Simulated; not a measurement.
Someone proposes this structure and relaxes it. [F5Si2]+ (intended: bonds 5 F–Si, 1 Si–Si), torsions set: F1-Si2-Si4-F5 = 0 deg.

```xyz
7

F      2.1029    -1.4686     0.0636
Si     1.2500    -0.1653     0.0084
F      2.2905     0.9980    -0.0303
Si    -1.0718     0.1134    -0.0132
F     -1.7045    -1.3084     0.0398
F     -1.4371     0.9467     1.2508
F     -1.4300     0.8841    -1.3191
```
Charge +1, spin multiplicity 1.

Level of theory: B3LYP (VWN5)/def2-TZVP, restricted.

After 6 energy evaluations the energy has fallen by 3.98 kcal/mol and the intended bonds are there. The end point (Cs): very flat minimum (lowest mode 4i cm⁻¹; its symmetry is not resolved). The set torsions now read 0°.

Final geometry:
Bonds (Å): F1–Si2 1.544, Si2–F3 1.544, Si2–Si4 2.426, Si4–F5 1.551, Si4–F6 1.552, Si4–F7 1.552; angles (°): F1–Si2–F3 114.1, F1–Si2–Si4 123.4, F3–Si2–Si4 122.5, Si2–Si4–F5 103.9, Si2–Si4–F6 103.7, Si2–Si4–F7 103.5, F5–Si4–F6 114.6, F5–Si4–F7 114.6, F6–Si4–F7 114.5.

Bonds are judged by distance (1.2 times the sum of covalent radii, 1.32 for bridging hydrogen, 1.5 where pieces are held stiffly; atoms across a flat four-ring of two O, N, S or halogen bridges, and doubly bridged s-block atoms, are not joined).
